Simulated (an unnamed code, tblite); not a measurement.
Series ScX3: gap (eV) at several levels, gas phase, relaxed structures; the unnamed code, xTB through tblite. The structures are stationary points that may keep the symmetry of their start.

```tsv
species	state	geometry	GFN1-xTB	PBE-D4/def2-SVP	PBE-D4/def2-TZVP	r2SCAN-D4/def2-TZVP	PBE0-D4/def2-SVP	PBE0-D4/def2-TZVP
ScBr3	singlet	PBE0-D4/def2-SVP	1.59	3.06	3.15	3.62	5.18	5.29
ScCl3	singlet	B3LYP-D4/def2-SVP	2.00	3.58	3.69	4.24	5.86	5.99
```

Q: Estimate the rows for ScMe3 (C3H9Sc) (singlet, PBE0-D4/def2-SVP geometry).

A: 
| species | state | geometry | GFN1-xTB | PBE-D4/def2-SVP | PBE-D4/def2-TZVP | r2SCAN-D4/def2-TZVP | PBE0-D4/def2-SVP | PBE0-D4/def2-TZVP |
| --- | --- | --- | --- | --- | --- | --- | --- | --- |
| ScMe3 (C3H9Sc) | singlet | PBE0-D4/def2-SVP | 1.14 | 2.63 | 2.63 | 3.23 | 4.95 | 4.93 |

Over the 3 species that have every level, the mean is 1.58 at GFN1-xTB, 3.09 at PBE-D4/def2-SVP, 3.16 at PBE-D4/def2-TZVP, 3.70 at r2SCAN-D4/def2-TZVP, 5.33 at PBE0-D4/def2-SVP, 5.40 at PBE0-D4/def2-TZVP. Orbital gaps grow with the share of exact exchange and aren't one observable across functionals.

The unnamed code was a development build.
